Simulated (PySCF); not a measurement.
Isomers of C3H8Si. All species are isolated molecules in the gas phase. One relaxed conformer stands for each flexible species; it need not be the lowest. Strings in code marks are SMILES.

The numbers are results of PBE0-D3(BJ)/def2-TZVP run with PySCF, not measurements. 

| species | HOMO (eV) | HOMO–LUMO gap (eV) | dipole moment (D) |
|---|---|---|---|
| `[SiH2]=C(C)C` | -5.86 | 4.90 | 0.17 |
| `[SiH](/C)=C\C` | -5.80 | 5.30 | 1.22 |
| `C/C=[SiH]\C` | -5.81 | 5.33 | 1.29 |
| `CCC=[SiH2]` (C–C–C–Si torsion 118°) | -6.19 | 5.13 | – |
| `C[C@H]1[SiH2]C1` | -6.69 | 7.01 | 0.24 |
| `C=[Si](C)C` | -5.91 | 5.81 | 2.08 |
| `[SiH](=C)CC` (C–Si–C–C torsion 1°) | -6.21 | 5.59 | – |
| `C1C[SiH]1C` | -6.65 | 7.53 | 0.84 |
| `[SiH3]C1CC1` | -8.31 | 9.19 | 0.98 |
| `C1C[SiH2]C1` | -7.82 | 8.27 | 0.57 |
| `C=C(C)[SiH3]` | -7.60 | 7.39 | 0.80 |
| `[SiH3]/C=C/C` | -7.54 | 7.36 | 1.40 |
